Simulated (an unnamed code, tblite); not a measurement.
Onium cations: gap (eV) at several levels, gas phase, relaxed structures; the unnamed code, xTB through tblite. Core potentials for I in the def2 sets, no spin–orbit coupling. A dash marks a value that wasn't run or was left out as unsound. The structures are stationary points that may keep the symmetry of their start.

```json
{"species": "1-ethyl-3-methylimidazolium (C6H11N2⁺)", "state": "singlet", "geometry": "r2SCAN-D4/def2-SVP", "GFN1-xTB": "4.58", "GFN2-xTB": "4.78", "PBE-D4/def2-SVP": "5.15", "PBE-D4/def2-TZVP": "5.08", "r2SCAN-D4/def2-TZVP": "5.43", "PBE0-D4/def2-SVP": "7.21"}
{"species": "dibenziodolium (C12H8I⁺)", "state": "singlet", "geometry": "PBE-D4/def2-SVP", "GFN1-xTB": "2.60", "GFN2-xTB": "2.60", "PBE-D4/def2-SVP": "2.19", "PBE-D4/def2-TZVP": "2.21", "r2SCAN-D4/def2-TZVP": "2.48", "PBE0-D4/def2-SVP": "3.90"}
{"species": "N-butylpyridinium (C9H14N⁺)", "state": "singlet", "geometry": "PBE-D4/def2-SVP", "GFN1-xTB": "2.62", "GFN2-xTB": "2.02", "PBE-D4/def2-SVP": "3.60", "PBE-D4/def2-TZVP": "3.69", "r2SCAN-D4/def2-TZVP": "4.13", "PBE0-D4/def2-SVP": "5.88"}
{"species": "1-butyl-3-methylimidazolium (C8H15N2⁺)", "state": "singlet", "geometry": "PBE0-D4/def2-SVP", "GFN1-xTB": "4.05", "GFN2-xTB": "3.53", "PBE-D4/def2-SVP": "5.07", "PBE-D4/def2-TZVP": "5.02", "r2SCAN-D4/def2-TZVP": "5.37", "PBE0-D4/def2-SVP": "7.16"}
{"species": "(4-methoxyphenyl)phenyliodonium (C13H12IO⁺)", "state": "singlet", "geometry": "PBE-D4/def2-SVP", "GFN1-xTB": "2.91", "GFN2-xTB": "2.73", "PBE-D4/def2-SVP": "2.70", "PBE-D4/def2-TZVP": "2.75", "r2SCAN-D4/def2-TZVP": "3.06", "PBE0-D4/def2-SVP": "4.54"}
{"species": "methyldiphenylsulfonium (C13H13S⁺)", "state": "singlet", "geometry": "PBE0-D4/def2-SVP", "GFN1-xTB": "3.98", "GFN2-xTB": "3.93", "PBE-D4/def2-SVP": "4.27", "PBE-D4/def2-TZVP": "4.16", "r2SCAN-D4/def2-TZVP": "4.47", "PBE0-D4/def2-SVP": "6.11"}
{"species": "phenacyltetrahydrothiophenium (C12H15OS⁺)", "state": "singlet", "geometry": "PBE-D4/def2-SVP", "GFN1-xTB": "2.99", "GFN2-xTB": "2.88", "PBE-D4/def2-SVP": "3.34", "PBE-D4/def2-TZVP": "3.31", "r2SCAN-D4/def2-TZVP": "3.60", "PBE0-D4/def2-SVP": "5.20"}
{"species": "tris(4-fluorophenyl)sulfonium (C18H12F3S⁺)", "state": "singlet", "geometry": "PBE-D4/def2-SVP", "GFN1-xTB": "3.77", "GFN2-xTB": "3.67", "PBE-D4/def2-SVP": "3.89", "PBE-D4/def2-TZVP": "3.81", "r2SCAN-D4/def2-TZVP": "–", "PBE0-D4/def2-SVP": "5.75"}
```

(1) Estimate the rows for diphenyliodonium (C12H10I⁺) (singlet, PBE-D4/def2-SVP geometry); bis(4-fluorophenyl)iodonium (C12H8F2I⁺) (singlet, r2SCAN-D4/def2-SVP geometry); N-butyl-N-methylpyrrolidinium (C9H20N⁺) (singlet, r2SCAN-D4/def2-SVP geometry); (4-phenylthiophenyl)diphenylsulfonium (C24H19S2⁺) (singlet, PBE-D4/def2-SVP geometry).

(1) 
| species | state | geometry | GFN1-xTB | GFN2-xTB | PBE-D4/def2-SVP | PBE-D4/def2-TZVP | r2SCAN-D4/def2-TZVP | PBE0-D4/def2-SVP |
| --- | --- | --- | --- | --- | --- | --- | --- | --- |
| diphenyliodonium (C12H10I⁺) | singlet | PBE-D4/def2-SVP | 3.52 | 3.54 | 3.52 | 3.52 | 3.84 | 5.34 |
| bis(4-fluorophenyl)iodonium (C12H8F2I⁺) | singlet | r2SCAN-D4/def2-SVP | 3.36 | 3.35 | 3.30 | 3.33 | 3.66 | 5.19 |
| N-butyl-N-methylpyrrolidinium (C9H20N⁺) | singlet | r2SCAN-D4/def2-SVP | 7.68 | 7.54 | 7.34 | 7.14 | 7.99 | 9.70 |
| (4-phenylthiophenyl)diphenylsulfonium (C24H19S2⁺) | singlet | PBE-D4/def2-SVP | 2.51 | 2.23 | 2.79 | 2.74 | 3.03 | 4.57 |

Over the 11 species that have every level, the mean is 3.71 at GFN1-xTB, 3.56 at GFN2-xTB, 3.93 at PBE-D4/def2-SVP, 3.91 at PBE-D4/def2-TZVP, 4.28 at r2SCAN-D4/def2-TZVP, 5.89 at PBE0-D4/def2-SVP. Orbital gaps grow with the share of exact exchange and aren't one observable across functionals.

Time and hardware: timed runs behind this (inputs of 19 to 45 atoms) on various AMD EPYC, Arm Neoverse and Intel Xeon processors, plus one NVIDIA H100 GPU for 6 of the runs. Of these: PBE-D4/def2-TZVP single point in the unnamed code (21 runs, 19 to 45 atoms), 3.7 to 42 s each on 2 to 8 threads, plus one NVIDIA H100 GPU for 2 of the runs; r2SCAN-D4/def2-TZVP single point in the unnamed code (11 runs, 19 to 45 atoms), 8 to 50 s each on 2 to 6 threads, plus one NVIDIA H100 GPU for one of the runs; PBE-D4/def2-SVP relaxation in the unnamed code (7 runs, 21 to 45 atoms), 9 s to 2.1 min each on 2 to 8 threads, plus one NVIDIA H100 GPU for one of the runs; PBE0-D4/def2-TZVP single point in the unnamed code (10 runs, 19 to 30 atoms), 6.5 to 63 s each on 4 to 6 threads; PBE0-D4/def2-SVP relaxation in the unnamed code (2 runs, 25 to 27 atoms), 41 s to 8.9 min each on 4 threads. The times give a sense of scale, and aren't a controlled comparison. The hosts and some GPUs were shared, and the unnamed code was a development build.
